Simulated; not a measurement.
Values are calculated unless marked as measured or tabulated.
Dy+, configuration [Xe] 4f10 6s1. Level of theory: scalar-relativistic Kohn-Sham, PBE, spin-polarised, spherical densities, finite nucleus; open shells are filled with parallel spins first (spin-orbit coupling, left out, can overturn this in heavy ions); Fermi nuclear charge, rms radius 5.2218 fm (a radial shooting solver on a logarithmic mesh with Libxc functionals).

Local quantities along the radius. ELF = 1/(1 + alpha^2) is the electron localisation function; alpha = (tau - tau_W)/tau_unif compares the Pauli kinetic energy density with that of the uniform gas (summed over spins); s = |grad rho|/(2 (3 pi^2)^(1/3) rho^(4/3)) is the reduced gradient; -r V(r) is the screened charge that the Kohn-Sham potential of spin up presents (atomic units). tau is taken from the large components.

| r (bohr) | ELF | alpha | s | -r V(r) |
|---|---|---|---|---|
| 0.001032 | 0.999 | 0.02387 | 0.8363 | 65.66 |
| 0.001201 | 0.999 | 0.02429 | 0.7768 | 65.59 |
| 0.001409 | 0.999 | 0.02495 | 0.7238 | 65.51 |
| 0.001641 | 0.999 | 0.02583 | 0.6816 | 65.42 |
| 0.00191 | 0.999 | 0.02700 | 0.6465 | 65.31 |
| 0.002224 | 0.999 | 0.02855 | 0.6178 | 65.19 |
| 0.002589 | 0.999 | 0.03056 | 0.5950 | 65.04 |
| 0.003014 | 0.999 | 0.03318 | 0.5778 | 64.88 |
| 0.003508 | 0.999 | 0.03660 | 0.5656 | 64.69 |
| 0.004117 | 0.998 | 0.04138 | 0.5583 | 64.45 |
| 0.004793 | 0.998 | 0.04747 | 0.5563 | 64.19 |
| 0.00558 | 0.997 | 0.05572 | 0.5591 | 63.89 |
| 0.006496 | 0.996 | 0.06712 | 0.5671 | 63.55 |
| 0.007562 | 0.993 | 0.08324 | 0.5802 | 63.16 |
| 0.008804 | 0.989 | 0.1066 | 0.5987 | 62.70 |
| 0.01025 | 0.980 | 0.1416 | 0.6225 | 62.19 |
| 0.01203 | 0.962 | 0.1986 | 0.6525 | 61.57 |
| 0.014 | 0.925 | 0.2844 | 0.6834 | 60.91 |
| 0.0163 | 0.850 | 0.4198 | 0.7111 | 60.15 |
| 0.01898 | 0.718 | 0.6272 | 0.7247 | 59.30 |
| 0.02209 | 0.544 | 0.9157 | 0.7065 | 58.35 |
| 0.02572 | 0.397 | 1.232 | 0.6377 | 57.28 |
| 0.02994 | 0.330 | 1.425 | 0.5190 | 56.09 |
| 0.03513 | 0.355 | 1.347 | 0.3830 | 54.71 |
| 0.0409 | 0.462 | 1.079 | 0.2993 | 53.28 |
| 0.04762 | 0.603 | 0.8108 | 0.2812 | 51.71 |
| 0.05543 | 0.708 | 0.6416 | 0.3145 | 49.98 |
| 0.06453 | 0.744 | 0.5862 | 0.3766 | 48.10 |
| 0.07513 | 0.701 | 0.6524 | 0.4459 | 46.06 |
| 0.08746 | 0.569 | 0.8699 | 0.4913 | 43.87 |
| 0.1026 | 0.398 | 1.229 | 0.4593 | 41.41 |
| 0.1195 | 0.340 | 1.393 | 0.3380 | 38.94 |
| 0.1391 | 0.431 | 1.149 | 0.2299 | 36.42 |
| 0.1619 | 0.605 | 0.8085 | 0.2259 | 33.82 |
| 0.1885 | 0.722 | 0.6203 | 0.3078 | 31.15 |
| 0.2195 | 0.727 | 0.6125 | 0.4345 | 28.44 |
| 0.2555 | 0.578 | 0.8538 | 0.5625 | 25.71 |
| 0.2998 | 0.304 | 1.513 | 0.5609 | 22.84 |
| 0.349 | 0.242 | 1.770 | 0.3194 | 20.17 |
| 0.4063 | 0.436 | 1.136 | 0.1613 | 17.65 |
| 0.473 | 0.661 | 0.7163 | 0.2136 | 15.17 |
| 0.5507 | 0.721 | 0.6220 | 0.3393 | 12.81 |
| 0.6411 | 0.659 | 0.7200 | 0.4749 | 10.68 |
| 0.7463 | 0.505 | 0.9909 | 0.5835 | 8.825 |
| 0.8758 | 0.353 | 1.353 | 0.6048 | 7.178 |
| 1.02 | 0.339 | 1.396 | 0.5385 | 5.900 |
| 1.187 | 0.446 | 1.114 | 0.5121 | 4.868 |
| 1.382 | 0.563 | 0.8812 | 0.5895 | 4.024 |
| 1.609 | 0.587 | 0.8391 | 0.7538 | 3.341 |
| 1.873 | 0.493 | 1.014 | 0.9878 | 2.800 |
| 2.18 | 0.308 | 1.500 | 1.265 | 2.392 |
| 2.559 | 0.155 | 2.332 | 1.491 | 2.087 |
| 2.979 | 0.134 | 2.541 | 1.504 | 1.896 |
| 3.467 | 0.253 | 1.720 | 1.469 | 1.801 |
| 4.037 | 0.524 | 0.9540 | 1.708 | 1.693 |
| 4.699 | 0.753 | 0.5724 | 2.312 | 1.558 |
| 5.471 | 0.853 | 0.4157 | 3.385 | 1.483 |
| 6.369 | 0.869 | 0.3881 | 5.346 | 1.449 |
| 7.474 | 0.798 | 0.5038 | 9.560 | 1.372 |
| 8.701 | 0.543 | 0.9183 | 18.41 | 1.253 |
| 10.13 | 0.148 | 2.402 | 39.61 | 1.144 |

On this mesh the ELF has minima near r = 0.030, 0.12, 0.35, 1.0, 3.0 bohr, which separate the shells, and maxima near 0.065 (0.74), 0.22 (0.73), 0.55 (0.72), 1.6 (0.59), 6.4 (0.87).

Run time: the calculation behind this took 0.33 s (wall time) on one thread (processor not recorded).
